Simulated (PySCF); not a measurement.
Identify the unknown among the candidates.

All candidates are C7H8FN.

| technique | computed result |
| --- | --- |
| Triplet | lowest triplet excitation (Tamm–Dancoff): 4.07 eV [TDA CAM-B3LYP/def2-SVPD] |
| Dipole | 2.16 D [CAM-B3LYP/def2-SVPD] |
| UV, first state | lowest singlet excitation: 5.40 eV (230 nm, f = 0.011) [TDDFT CAM-B3LYP/def2-SVPD] |
| Polarisability | 88.7 au [CAM-B3LYP/def2-SVPD] |
| NMR, other nuclei | isotropic shieldings of nuclei other than C and H, by class: 243 (1 N), 297 (1 F) ppm [GIAO PBE0/pcSseg-1] |
| 13C NMR | chemical shifts (computed TMS as zero) by class: 167.3 (1 C), 137.8 (1 C), 132.9 (1 C), 128.9 (1 C), 128.6 (1 C), 119.8 (1 C), 42.6 (1 C) ppm [GIAO PBE0/pcSseg-1] |
| Rotational structure | rotational constants A, B, C: 2.477, 1.467, 0.931 GHz [PBE0-D3(BJ)/def2-SVP] |

Electronic properties: PySCF, gas phase, density fitting. Levels stand in brackets. The structure is a single PBE0-D3(BJ)/def2-SVP conformer in the gas phase; no vibrational or solvent corrections. NMR values are class means; diastereotopic atoms form classes of their own.

Task: Which candidate is it?
A. `Cc1cc(F)ccc1N`
B. `NCc1ccccc1F`
C. `NCc1cccc(F)c1`

Result: B. It is `NCc1ccccc1F`. Numbering: `[NH2:1][CH2:2][c:3]1[cH:4][cH:5][cH:6][cH:7][c:8]1[F:9]`. Its formula, C7H8FN, gives 4 degrees of unsaturation: 1 ring and 3 π bonds in the structure found (Kekulé form). 7 carbons fall into 7 classes; from least to most shielded: aromatic C–F carbon [C8] (167.3 ppm), substituted aromatic carbon [C3] (137.8 ppm), aromatic CH carbon [C6] (132.9 ppm), aromatic CH carbon [C4] (128.9 ppm), aromatic CH carbon [C5] (128.6 ppm), aromatic CH carbon [C7] (119.8 ppm), chain sp3 carbon bound to nitrogen [C2] (42.6 ppm). The other shieldings belong to: 243 ppm, primary amine nitrogen [N1]; 297 ppm, aryl fluorine [F9]. The optimised geometry has point group Cs and is an asymmetric top.

The others, at the same levels:
- `NCc1cccc(F)c1` fails: its computed 13C shifts are 171.0 (1 C), 155.2 (1 C), 136.4 (1 C), 127.7 (1 C), 119.4 (1 C), 118.9 (1 C), 52.0 (1 C) ppm, rotational constant A is 2.971 GHz (against 2.477 GHz) and smallest rotational constant is 0.874 GHz (against 0.931 GHz).
- `Cc1cc(F)ccc1N` fails: its computed lowest singlet excitation is 4.75 eV (261 nm, f = 0.065) (against 5.40 eV), static isotropic polarisability is 91.0 au (against 88.7 au) and rotational constant A is 3.047 GHz (against 2.477 GHz).

Each candidate is one conformer, not necessarily the lowest. Dipoles, sizes and rotational constants follow the conformer. The torsions of the flexible species, by atom-mapped SMILES:
- `[NH2:1][CH2:2][c:3]1[cH:4][cH:5][cH:6][cH:7][c:8]1[F:9]`: N1–C2–C3–C4 -1°, H–N1–C2–C3 -59°, H–N1–C2–C3 60°
- `[NH2:1][CH2:2][c:3]1[cH:4][cH:5][cH:6][c:7]([F:8])[cH:9]1`: N1–C2–C3–C4 -89°, H–N1–C2–C3 -58°, H–N1–C2–C3 58°
- `[CH3:1][c:2]1[cH:3][c:4]([F:5])[cH:6][cH:7][c:8]1[NH2:9]`: H–N9–C8–C7 153°, H–N9–C8–C7 19°

Wall time of the runs with 17 atoms in the input: PBE0/pcSseg-1 NMR shielding (2 runs), 22 to 45 s each; PBE0-D3(BJ)/def2-SVP geometry optimisation (3 runs), 84 s to 2.2 min each; TDDFT CAM-B3LYP/def2-SVPD (2 runs), 1.8 to 5.1 min each. They ran on one thread (processor not recorded). Each time covers all that its run computed.
